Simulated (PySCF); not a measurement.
**Deuteron quadrupole couplings in `CC(=O)[SiH2]C(C)(C)C`**

C₆H₁₄OSi.
Numbering: `[CH3:1][C:2](=[O:3])[SiH2:4][C:5]([CH3:6])([CH3:7])[CH3:8]` (hydrogens: H9, H10, H11 on C1; H12, H13 on Si4; H14, H15, H16 on C6; H17, H18, H19 on C7; H20, H21, H22 on C8)

Structure used (GFN2-xTB), in Å, numbered top down from 1:
```xyz
22
C6H14OSi angstrom
C      2.851    1.193   -0.199
C      2.035    0.013   -0.655
O      2.093   -0.411   -1.788
Si     0.846   -0.801    0.623
C     -0.939   -0.292    0.129
C     -1.926   -0.759    1.199
C     -1.303   -0.939   -1.209
C     -1.044    1.229   -0.014
H      2.188    1.946    0.222
H      3.522    0.862    0.591
H      3.426    1.618   -1.019
H      1.011   -2.253    0.555
H      1.180   -0.287    1.959
H     -2.945   -0.493    0.919
H     -1.879   -1.839    1.325
H     -1.704   -0.297    2.159
H     -2.300   -0.629   -1.523
H     -1.296   -2.025   -1.129
H     -0.596   -0.652   -1.985
H     -2.066    1.514   -0.265
H     -0.392    1.590   -0.808
H     -0.773    1.732    0.913
```

Level: PBE0/pcSseg-1 (PySCF, non-relativistic); Q(2H) = 0.00286 b; rigid geometry, the same for H and D, with no vibrational averaging.

**Question.** Give the electric field gradient Vzz (the principal value of largest size), its asymmetry and the 2H coupling at each hydrogen.

**Answer.** 
| atom | bonded to | bond length (Å) | Vzz (au) | η | χzz (kHz) |
| --- | --- | --- | --- | --- | --- |
| H9 | C1 | 1.088 | 0.3136 | 0.03 | 211 |
| H10 | C1 | 1.088 | 0.3135 | 0.03 | 211 |
| H11 | C1 | 1.088 | 0.3120 | 0.00 | 210 |
| H12 | Si4 | 1.463 | 0.1641 | 0.00 | 110 |
| H13 | Si4 | 1.469 | 0.1591 | 0.01 | 107 |
| H14 | C6 | 1.090 | 0.3118 | 0.02 | 210 |
| H15 | C6 | 1.088 | 0.3149 | 0.02 | 212 |
| H16 | C6 | 1.088 | 0.3146 | 0.02 | 211 |
| H17 | C7 | 1.090 | 0.3118 | 0.02 | 210 |
| H18 | C7 | 1.088 | 0.3141 | 0.03 | 211 |
| H19 | C7 | 1.088 | 0.3084 | 0.03 | 207 |
| H20 | C8 | 1.090 | 0.3113 | 0.02 | 209 |
| H21 | C8 | 1.089 | 0.3128 | 0.02 | 210 |
| H22 | C8 | 1.089 | 0.3134 | 0.02 | 211 |

**Question.** Average by the element that carries the hydrogen.

**Answer.** on C: 210 kHz over 12 positions, mean bond length 1.089 Å; on Si: 109 kHz over 2 positions, mean bond length 1.466 Å.

**Question.** Give the 2H NMR doublet splittings at H13 for a magnetic field along the z, y and x axes of the gradient: 3χ/2, 3χ(1 + η)/4, 3χ(1 − η)/4.

**Answer.** With |χ| = 106.9 kHz and η = 0.013: 160, 81 and 79 kHz, to first order and without motion.

One conformer (not necessarily the lowest) at the GFN2-xTB geometry, without solvent, vibrations or thermal averaging. GFN2-xTB bond lengths can be off by several hundredths of an ångström, more for odd bonds, and the gradients follow them. The basis is small and wasn't made for field gradients, so the couplings can be 20 % off.

These values come from a run that also computed NMR shieldings. Cost: about 1.9 min of CPU time on one thread; the machine was shared, so the figure is rough.
